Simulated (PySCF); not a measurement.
Dipole moment (D) of eight silicon and germanium compounds: PBE beside HF, computed with PySCF for isolated molecules in the bases named; differences from unrounded values. The eight are the first of their class met in an unordered collection, after screening for sound electronic states; none was chosen by its value, except that the dipole had to exceed 0.05 D. Each molecule has one DFT geometry for both levels.

| molecule | basis | HF | PBE | difference |
|---|---|---|---|---|
| CH₆GeOSi, SMILES C[O][Ge][SiH3] (connectivity only; charge and spin as stated), neutral, multiplicity 1 | def2-TZVP | 0.54 | 0.72 | 0.19 |
| 1-hydroxysilylpropan-2-one (C3H8O2Si), SMILES CC(=O)C[SiH2]O | def2-TZVP | 4.22 | 3.62 | -0.61 |
| C2H8OSi3, SMILES O[Si@H]1C=C[Si@@H]1[SiH3] | def2-TZVP | 1.67 | 1.58 | -0.09 |
| CH₇F₂NSi₂, SMILES C(N)([SiH2]F)[SiH2]F | def2-TZVP | 2.43 | 1.99 | -0.44 |
| CH6ClFOSi2, SMILES C[Si@@](O)(Cl)[SiH2]F | def2-TZVP | 3.48 | 3.09 | -0.39 |
| C₂H₈F₂Si₂, SMILES FC(F)C[SiH2][SiH3] | def2-TZVP | 2.14 | 1.70 | -0.44 |
| C3H11NSi2, SMILES C=C([SiH3])C[SiH2]N | def2-TZVP | 1.41 | 1.62 | 0.21 |
| ClH6NSi3, SMILES Cl[SiH]1[SiH2]N[SiH2]1 | def2-TZVP | 2.15 | 1.95 | -0.20 |

PBE lies below HF in 6 and above it in 2 of the eight; the mean signed difference is -0.22 and the largest -0.61 D.
